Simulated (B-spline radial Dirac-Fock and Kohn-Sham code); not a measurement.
Core and valence levels of Ni³⁺

System: nickel as Ni³⁺ in the configuration [Ar] 3d7, inside a Watson sphere of charge -3 and radius 2.2 Å (a model of the Madelung potential; inside it an electron's potential energy is raised by 19.6 eV); nuclear rms radius 3.7757 fm (A = 58).

Input file task.json (cfg lists n, l and occupation; rrms is the nuclear radius in fm):

```json
{"items": [{
  "Z": 28,
  "q": 3,
  "cfg": [[1, 0, 2], [2, 0, 2], [2, 1, 6], [3, 0, 2], [3, 1, 6], [3, 2, 7]],
  "A": 58,
  "rrms": 3.7757,
  "watson": [-3, 2.2],
  "do": ["binding"]
}]}
```

Run with: `python xray_run.py task.json out`

Method: multi-electron Dirac-Fock with separately optimised hole states, Breit and Lamb-shift corrections added in first order. Computed with a radial B-spline solver. Electron correlation is not included. Energies are counted from the vacuum level.

All terms are in eV, carry their sign (relaxation lowers the binding energy) and add up to the binding energy; ⟨r⟩ is the mean radius of the orbital in the initial state.

```
subshell  −ε (Koopmans)  relaxation  Breit    QED  binding energy  ⟨r⟩ (bohr)
       K         8427.9      -42.57  -9.85  -4.63          8370.8       0.054
      L1         1072.8      -19.17  -0.67  -0.47          1052.4       0.243
      L2          933.7      -20.95  -1.17   0.06           911.7       0.213
      L3          916.0      -20.68  -0.75   0.02           894.6       0.216
      M1          156.2       -4.06  -0.07  -0.07           152.0       0.735
      M2          111.2       -3.82  -0.12   0.01           107.3       0.764
      M3          108.8       -3.71  -0.07   0.00           105.1       0.773
    M4,5          38.56       -3.09   0.01   0.00           35.48       0.887
```

For the deepest level, K (1s), the Breit terms make up -0.118 % of the binding energy, QED -0.055 % and orbital relaxation -0.509 %.

Spin-orbit splittings: 2p 17.09 eV, 3p 2.23 eV.
